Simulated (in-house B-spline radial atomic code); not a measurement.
Inner levels of roentgenium as electrons are removed. A shift is the extra binding of the orbital against the neutral atom ([Rn] 5f14 6d10 7s1). The density at the nucleus is averaged over the nuclear charge. Computed with a B-spline radial code for spherical atoms: Dirac-Hartree-Fock, jj configuration that fills j = l - 1/2 first, finite nuclei.

For ions that NIST doesn't list, the configuration is carried over from the isoelectronic series.

A number in brackets counts the electrons of a j subshell.

| ion | configuration | shift of 1s1/2 (eV) | radius of 1s1/2 (bohr) | Σ<r²> (bohr²) | change of density at nucleus (bohr⁻³) |
| --- | --- | --- | --- | --- | --- |
| Rg102+ | [He] 2s2 2p1/2(2) 2p3/2(3) | 13078 | 0.0099785 | 0.013956 | -1.58652e+06 |
| Rg103+ | [He] 2s2 2p1/2(2) 2p3/2(2) | 13817.9 | 0.0099752 | 0.011517 | -1.55139e+06 |
| Rg104+ | [He] 2s2 2p1/2(2) 2p3/2(1) | ? | ? | ? | ? |
| Rg105+ | [He] 2s2 2p1/2(2) | 15313.5 | 0.0099684 | 0.0067648 | -1.48012e+06 |
| Rg106+ | [He] 2s2 2p1/2(1) | 16448.3 | 0.0099576 | 0.0054518 | -1.8555e+06 |
| Rg107+ | [He] 2s2 | ? | ? | ? | ? |
| Rg108+ | [He] 2s1 | 18473 | 0.0099457 | 0.0022161 | -4.42572e+06 |
| Rg109+ | 1s2 | 19356.3 | 0.00994 | 0.00028758 | -6.64095e+06 |
| Rg110+ | 1s1 | 22044 | 0.0098872 | 0.00014226 | -1.64928e+07 |

(1) Fill in the row of Rg104+.

(2) Fill in the row of Rg107+.

Results:

(1) shift of 1s1/2 (eV): 14563.1; radius of 1s1/2 (bohr): 0.0099719; Σ<r²> (bohr²): 0.0091203; change of density at nucleus (bohr⁻³): -1.51593e+06.

(2) shift of 1s1/2 (eV): 17595.3; radius of 1s1/2 (bohr): 0.0099465; Σ<r²> (bohr²): 0.0041715; change of density at nucleus (bohr⁻³): -2.24324e+06.

Time and hardware: 10 timed runs behind this needed 0.08 to 2.2 s of wall time each (median 0.18 s), on one thread (processor not recorded).
